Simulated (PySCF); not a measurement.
SeCl₂, SMILES [Se](Cl)Cl. Heavy atoms are numbered as in [Se:1]([Cl:2])[Cl:3].

Coordinates come from a ωB97X-D3(BJ)/def2-TZVP optimisation. The isomer is the one that the SMILES or the coordinates give; other isomers of the formula were not compared.

All values below come from M06-2X/def2-TZVPD run with PySCF.

Mulliken values depend strongly on the basis, most of all with diffuse functions as here. ESP charges are fitted to the potential on shells at 1.4 to 2.0 van der Waals radii. Atomic charges (e), one atom of each kind:

```
atom  ESP fit    IAO  meta-Löwdin  Mulliken
----  -------  -----  -----------  --------
Se1      0.14   0.40         0.38      0.28
Cl2     -0.07  -0.20        -0.19     -0.14
```
